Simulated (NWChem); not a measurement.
GaNH$_{3}$ClF$_{2}$; SMILES of its parts N.[F][Ga]([F])[Cl]

```xyz
8

Ga    -0.0166    -0.2465     0.2276
F      1.2753    -1.1188     1.0779
F     -1.6698    -0.6150     0.7603
Cl     0.4017     1.7663    -0.4584
N     -0.0175    -1.3594    -1.5309
H     -0.9358    -1.8104    -1.6501
H      0.7052    -2.0911    -1.4733
H      0.1722    -0.7674    -2.3516
```
Atoms are numbered in this order, from 1.

Program: NWChem. Pople sets run with spherical d functions. All runs use the structure optimised with PBE-D3(BJ)/def2-SVP. B3LYP is NWChem's, with the RPA form of VWN correlation. Vzz is the largest principal value of the second derivative of the potential at the nucleus (NWChem prints the opposite sign); η is the asymmetry. Non-relativistic.

| level | Vzz Ga1 (a.u.) | η Ga1 | Vzz Cl4 (a.u.) | η Cl4 | Vzz N5 (a.u.) | η N5 | relative time |
|---|---|---|---|---|---|---|---|
| B3LYP/cc-pVTZ | 0.915 | 0.24 | 1.905 | 0.08 | -0.557 | 0.01 | 4 |
| B3LYP/6-31G* | 0.806 | 0.16 | 1.937 | 0.08 | -0.543 | 0.01 | 1 |
| PBE/cc-pVTZ | 0.849 | 0.28 | 1.890 | 0.09 | -0.524 | 0.01 | 6 |
| PBE/def2-TZVP | 0.914 | 0.25 | 2.068 | 0.09 | -0.541 | 0.01 | 2 |

Relative times are rough (shared machine, one core).
